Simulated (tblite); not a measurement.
Species: C2H12O2SSi3.
Bonds: C1–S2, S2–O3 (double), S2–O4 (double), S2–C5, C5–Si6, C5–Si7, C5–Si8. Hydrogens: H9, H10, H11 on C1; H12, H13, H14 on Si6; H15, H16, H17 on Si7; H18, H19, H20 on Si8.

Computed with GFN2-xTB (tblite), gas phase: L-BFGS steps from a force-field or distance-geometry start until the largest atomic force falls under 0.01 eV/Å.

Step 35: E = -733.5579 eV
```
atom  x, y, z in Å  |  force x, y, z in eV/Å
C1      2.2872   -0.7653    0.2758   -0.007   0.031   0.017
S2      1.1480    0.4760   -0.4441    0.054  -0.023   0.039
O3      1.2749    0.3498   -1.8755   -0.011  -0.048  -0.003
O4      1.5168    1.7432    0.1361    0.016   0.020  -0.008
C5     -0.5361    0.1275   -0.0198    0.006  -0.054  -0.026
Si6    -1.3517    1.7051   -0.7248   -0.042   0.043  -0.014
Si7    -0.6594    0.0419    1.8657   -0.015  -0.010   0.039
Si8    -0.9781   -1.4130   -1.0338   -0.033  -0.103  -0.041
H9      1.8631   -1.7581    0.1967    0.020   0.040  -0.038
H10     2.4817   -0.5047    1.3074    0.002   0.041   0.008
H11     3.1959   -0.6887   -0.3113   -0.024  -0.030   0.019
H12    -2.8011    1.4685   -0.6615   -0.001  -0.026   0.019
H13    -1.0201    2.8555    0.1118   -0.003   0.006  -0.021
H14    -0.9628    1.9000   -2.1168   -0.007   0.024   0.014
H15     0.2850   -0.9498    2.3988   -0.017  -0.026   0.004
H16    -2.0200   -0.3999    2.1910    0.026   0.031  -0.023
H17    -0.3900    1.3428    2.4712    0.025  -0.007   0.021
H18    -1.0935   -1.1345   -2.4611    0.003  -0.008   0.041
H19     0.0119   -2.4790   -0.8077   -0.024   0.039  -0.015
H20    -2.2571   -1.9066   -0.5012    0.032   0.061  -0.030
```

Step 36: E = -733.5593 eV
```
atom  x, y, z in Å  |  force x, y, z in eV/Å
C1      2.2840   -0.7634    0.2796    0.010   0.028   0.030
S2      1.1492    0.4749   -0.4481    0.023   0.007   0.021
O3      1.2762    0.3422   -1.8793   -0.009  -0.052   0.019
O4      1.5170    1.7458    0.1248    0.027   0.017  -0.006
C5     -0.5345    0.1300   -0.0223   -0.022  -0.069  -0.007
Si6    -1.3557    1.7076   -0.7230   -0.028  -0.001   0.000
Si7    -0.6575    0.0391    1.8638    0.006   0.005   0.026
Si8    -0.9773   -1.4106   -1.0359   -0.021  -0.094  -0.033
H9      1.8603   -1.7564    0.2046    0.021   0.030  -0.061
H10     2.4769   -0.5023    1.3106   -0.007   0.063   0.039
H11     3.1955   -0.6861   -0.3016   -0.010  -0.047  -0.010
H12    -2.8039    1.4648   -0.6557   -0.002  -0.020   0.018
H13    -1.0236    2.8559    0.1144   -0.001   0.022  -0.014
H14    -0.9686    1.8988   -2.1149   -0.004   0.035  -0.006
H15     0.2830   -0.9567    2.3961   -0.021  -0.034   0.002
H16    -2.0196   -0.3943    2.1922    0.024   0.032  -0.024
H17    -0.3727    1.3371    2.4688    0.015  -0.007   0.023
H18    -1.0853   -1.1320   -2.4624   -0.005  -0.004   0.015
H19     0.0080   -2.4791   -0.8072   -0.005   0.029  -0.010
H20    -2.2564   -1.9047   -0.5074    0.010   0.061  -0.022
```

Step 37: E = -733.5606 eV
```
atom  x, y, z in Å  |  force x, y, z in eV/Å
C1      2.2803   -0.7611    0.2842    0.028   0.023   0.039
S2      1.1500    0.4740   -0.4517   -0.019   0.031   0.000
O3      1.2766    0.3335   -1.8826   -0.004  -0.052   0.042
O4      1.5170    1.7486    0.1137    0.032   0.006  -0.008
C5     -0.5340    0.1310   -0.0249   -0.041  -0.062   0.013
Si6    -1.3602    1.7100   -0.7211   -0.003  -0.050   0.015
Si7    -0.6551    0.0366    1.8623    0.031   0.017   0.001
Si8    -0.9765   -1.4101   -1.0390    0.001  -0.051  -0.016
H9      1.8573   -1.7542    0.2110    0.017   0.021  -0.069
H10     2.4711   -0.4985    1.3147   -0.015   0.075   0.060
H11     3.1943   -0.6845   -0.2919    0.010  -0.054  -0.033
H12    -2.8069    1.4617   -0.6496   -0.007  -0.015   0.016
H13    -1.0264    2.8568    0.1166   -0.002   0.032  -0.009
H14    -0.9744    1.8987   -2.1131   -0.003   0.042  -0.021
H15     0.2813   -0.9642    2.3929   -0.026  -0.040   0.001
H16    -2.0183   -0.3879    2.1941    0.013   0.031  -0.023
H17    -0.3544    1.3315    2.4668    0.006  -0.007   0.023
H18    -1.0764   -1.1303   -2.4638   -0.014   0.000  -0.021
H19     0.0050   -2.4785   -0.8068    0.023   0.003  -0.003
H20    -2.2555   -1.9026   -0.5149   -0.028   0.050  -0.009
```

Step 38: E = -733.5622 eV
```
atom  x, y, z in Å  |  force x, y, z in eV/Å
C1      2.2764   -0.7579    0.2904    0.043   0.017   0.039
S2      1.1503    0.4732   -0.4553   -0.058   0.042  -0.017
O3      1.2769    0.3219   -1.8856    0.001  -0.046   0.061
O4      1.5173    1.7521    0.1007    0.028  -0.007  -0.014
C5     -0.5342    0.1309   -0.0277   -0.046  -0.036   0.034
Si6    -1.3653    1.7120   -0.7187    0.028  -0.092   0.027
Si7    -0.6515    0.0340    1.8607    0.052   0.024  -0.023
Si8    -0.9756   -1.4106   -1.0431    0.024   0.012   0.001
H9      1.8540   -1.7509    0.2170    0.012   0.015  -0.063
H10     2.4641   -0.4925    1.3206   -0.022   0.075   0.066
H11     3.1928   -0.6838   -0.2810    0.030  -0.051  -0.049
H12    -2.8107    1.4581   -0.6423   -0.010  -0.009   0.014
H13    -1.0296    2.8583    0.1188   -0.005   0.030  -0.009
H14    -0.9812    1.8997   -2.1112   -0.005   0.046  -0.024
H15     0.2789   -0.9736    2.3891   -0.031  -0.046   0.000
H16    -2.0161   -0.3797    2.1963    0.001   0.031  -0.019
H17    -0.3327    1.3248    2.4649   -0.002  -0.006   0.022
H18    -1.0662   -1.1285   -2.4659   -0.024   0.004  -0.061
H19     0.0023   -2.4776   -0.8065    0.056  -0.035   0.006
H20    -2.2549   -1.8993   -0.5242   -0.073   0.033   0.007
```

Question: Estimate the geometry and energy of step 39. (The exact step hangs on the optimiser's Hessian estimate; all steps are aligned on step 38, rigid shifts and turns removed.)

Answer: E = -733.5646 eV, largest force 0.137 eV/Å
```
atom  x, y, z in Å  |  force x, y, z in eV/Å
C1      2.2720   -0.7525    0.2999    0.055   0.010   0.029
S2      1.1504    0.4723   -0.4604   -0.082   0.037  -0.025
O3      1.2776    0.3038   -1.8891    0.003  -0.031   0.076
O4      1.5189    1.7571    0.0817    0.011  -0.021  -0.024
C5     -0.5348    0.1301   -0.0314   -0.033   0.007   0.054
Si6    -1.3722    1.7134   -0.7149    0.061  -0.119   0.032
Si7    -0.6457    0.0305    1.8580    0.066   0.023  -0.037
Si8    -0.9741   -1.4113   -1.0492    0.045   0.081   0.016
H9      1.8497   -1.7454    0.2241    0.008   0.013  -0.039
H10     2.4542   -0.4820    1.3301   -0.031   0.062   0.053
H11     3.1918   -0.6837   -0.2661    0.047  -0.037  -0.055
H12    -2.8159    1.4515   -0.6311   -0.007   0.001   0.010
H13    -1.0348    2.8612    0.1216   -0.011   0.011  -0.018
H14    -0.9915    1.9019   -2.1088   -0.012   0.046  -0.014
H15     0.2739   -0.9884    2.3843   -0.036  -0.050  -0.004
H16    -2.0132   -0.3669    2.1979   -0.010   0.032  -0.013
H17    -0.3018    1.3147    2.4632   -0.012  -0.004   0.019
H18    -1.0527   -1.1257   -2.4698   -0.034   0.006  -0.101
H19    -0.0013   -2.4771   -0.8061    0.093  -0.077   0.017
H20    -2.2556   -1.8927   -0.5369   -0.120   0.011   0.022
```

The energy changes by -0.0024 eV. The first-order estimate −F·Δx gives -0.0032 eV and the mean of the old and new forces, exact on a quadratic surface, -0.0024 eV. The step makes an angle of 80° with the force vector and moves no atom by more than 0.033 Å.

What follows is the cost of the whole relaxation. Time: 1.0 s of wall time. Hardware: one thread of an Arm Neoverse V2, on a shared host.
